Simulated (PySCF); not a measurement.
**Two-component Hartree-Fock for Mt(72+) (meitnerium, charge +72)**

Start: [Kr] 4d1; 4d3/2 filled at m_j = +3/2. Calculated with PySCF 2.14 in an uncontracted even-tempered set (15 s from 15 bohr⁻², ratio 2.8; 14 p from 20 bohr⁻², ratio 2.8; 9 d from 20 bohr⁻², ratio 2.8; 3 f from 70 bohr⁻², ratio 3): generalised Hartree-Fock with the X2C-1e Hamiltonian and a Gaussian nucleus; one run each with spin-orbit coupling (SO) switched off, then screened by Boettger's factors.

```
spinor shell  electrons  ε, spin-free (eV)  ε, screened SO (eV)  weight of nominal j (screened SO)  rms radius, screened SO (bohr)
       1s1/2          2          -183499.6            -183238.2                              1.000                          0.0114
       2s1/2          2           -40862.8             -40775.0                              1.000                          0.0467
       2p1/2          2           -32587.3             -39725.1                              1.000                          0.0383
       2p3/2          4           -32587.3             -30442.1                              1.000                          0.0503
       3s1/2          2           -14281.5             -14250.1                              1.000                           0.119
       3p1/2          2           -12010.8             -13778.0                              1.000                           0.112
       3p3/2          4           -12010.8             -11448.8                              1.000                           0.134
       3d3/2          4           -10527.6             -10769.0                              1.000                           0.115
       4s1/2          2            -6742.3              -6731.2                              1.000                           0.250
       4p1/2          2            -5931.6              -6529.7                              1.000                           0.242
       4p3/2          4            -5931.6              -5736.4                              1.000                           0.271
       4d3/2          1            -5365.5              -5449.6                              1.000                           0.259
```

Q: Where does 3d5/2 lie, and what is the 3d spin-orbit splitting (screened SO)?

A: At -10346.3 eV, 422.72 eV above 3d3/2.

```
   quantity     spin-free   screened SO
E (hartree)  -38816.37287  -39116.78326
        M_J           3/2           3/2
       ⟨J²⟩         4.102         3.750
       ⟨L²⟩         6.000         6.497
       ⟨S²⟩         0.750         1.247
```

Each row is a mean over spinors that exchange with the open shell spreads, by up to 22.057 eV (4p1/2).

Breit and QED terms are absent; they matter most for the inner s and p1/2 levels.

Densities and radii are taken from the X2C orbitals without a picture-change correction, which distorts them close to the nucleus.

Without spin-orbit coupling the j labels of p, d and f shells carry no meaning; the spin-free column gives the mean over the occupied spinors of each nl shell, and its ⟨J²⟩ belongs to a mixture of degenerate components.
